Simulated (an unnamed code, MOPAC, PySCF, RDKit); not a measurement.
The same groups moved round the core (azulene fluoro+boryl). Isolated molecules, 0 K electronic values unless said otherwise. One relaxed conformer stands for each flexible species; it need not be the lowest. Strings in code marks are SMILES.

Quantity: electronic energy of isomers of C10H8BF relative to `Bc1ccc2c(F)ccccc1-2`, in kcal/mol. The restricted reference of `Bc1c(F)cc2cccccc1-2`, `Bc1c(F)cccc2cccc1-2`, `Bc1cc(F)c2cccccc1-2`, `Bc1cc(F)ccc2cccc1-2`, `Bc1cc2ccc(F)ccc-2c1`, `Bc1cc2cccc(F)cc-2c1`, `Bc1cc2cccc-2ccc1F`, `Bc1cc2ccccc(F)c-2c1`, `Bc1cc2cccccc-2c1F`, `Bc1ccc(F)c2cccc-2c1`, `Bc1ccc(F)cc2cccc1-2`, `Bc1ccc2c(F)ccccc1-2` and `Bc1ccc2cc(F)cc-2cc1` is unstable towards unrestricted orbitals. Semi-empirical values (MOPAC) are differences of heats of formation. Force-field values (RDKit) are differences of steric energies, which aren't made for comparing isomers with other bonds.

Level 1: frozen-core MP2/cc-pVDZ // B3LYP-D3(BJ)/def2-SVP (unnamed code)
Level 2: PBE/6-31G* // B3LYP-D3(BJ)/def2-SVP (PySCF)
Level 3: PM6 // B3LYP-D3(BJ)/def2-SVP (MOPAC)
Level 4: UFF, relaxed from the DFT geometry (RDKit)

| species | level 1 | level 2 | level 3 | level 4 |
|---|---|---|---|---|
| `Bc1cc2ccccc(F)c-2c1` | 6.76 | 5.95 | 1.86 | -2.23 |
| `Bc1cc(F)c2cccccc1-2` | 4.61 | 4.14 | 2.96 | 0.05 |
| `Bc1c(F)cccc2cccc1-2` | 14.7 | 15.7 | 2.86 | 5.71 |
| `Bc1ccc(F)c2cccc-2c1` | 6.04 | 5.00 | 0.64 | 0.50 |
| `Bc1cc(F)ccc2cccc1-2` | 11.4 | 12.3 | 3.69 | 3.87 |
| `Bc1cc2ccc(F)ccc-2c1` | 7.31 | 5.93 | 0.73 | -2.23 |
| `Bc1ccc2cc(F)cc-2cc1` | 10.1 | 10.1 | 2.70 | 0.61 |
| `Bc1cc2cccc-2ccc1F` | 7.35 | 5.48 | 0.24 | 2.14 |
| `Bc1c(F)cc2cccccc1-2` | 0.85 | 0.32 | -1.35 | 0.00 |
| `Bc1ccc(F)cc2cccc1-2` | 13.2 | 13.6 | 3.93 | 3.63 |
| `Bc1cc2cccc(F)cc-2c1` | 9.19 | 9.03 | 4.06 | -2.36 |
| `Bc1cc2cccccc-2c1F` | 11.1 | 9.39 | 4.47 | -1.88 |
